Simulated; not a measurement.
Ideal-gas functions of `[F][Al]1[AlH][Zn]1` at 600 K and 1 bar, from a frequency run at PBE0-D4/def2-TZVP.

Molar mass 139.36 g/mol, point group C1 (symmetry number 1), electronic degeneracy 1, moments of inertia 124.493, 309.532, 426.554 u Å². Harmonic wavenumbers (cm⁻¹, unscaled): 84, 151, 183, 220, 312, 468, 779, 820, 1238.

Use S(trans) = R[1.5 ln M + 2.5 ln T − 1.1517]; rotational temperatures θ = 24.2544 K / I; S(rot) = R[ln(√π/σ · √(T³/θAθBθC)) + 1.5]; for each mode x = 1.438777 ν̃/T, S = R[x/(eˣ − 1) − ln(1 − e⁻ˣ)] and H = RT x/(eˣ − 1); 1 cm⁻¹ = 0.0119627 kJ/mol; R = 8.31446 J/(mol·K).

**Question.** By hand: the entropy, in J/(mol·K).

**Answer.** Translation 185.0. Rotation: θ = 0.1948, 0.0784, 0.0569 K, giving 126.3. Vibration, mode by mode: 21.65, 16.81, 15.23, 13.73, 10.92, 7.78, 4.23, 3.91, 1.78, in all 96.0. Electronic 0.0. Sum 407.3 J/(mol·K).

**Question.** By hand: H − E and G − E in kJ/mol, counted from the electronic energy.

**Answer.** Zero-point energy ½ × 4255 × 0.0119627 = 25.5; thermal vibration 26.6; translation, rotation and pV give 4 RT = 20.0. H − E = 72.1 kJ/mol, and G − E = 72.1 − 600 × 407.3/1000 = -172.3 kJ/mol.

Vibration gives 24 % of the entropy, 21.7 J/(mol·K) of it from the mode under 150 cm⁻¹: soft modes count most, and the harmonic formula is weakest for them. The sum counts one conformer and one mirror image; others add a mixing term.

Wall times of runs on this molecule (5 atoms): PBE0-D4/def2-TZVP relaxation, 27 s; PBE0-D4/def2-TZVP vibrational analysis, 1.7 min. They ran on 2 threads of Arm Neoverse V1. The hosts were shared, and the program was a development build.
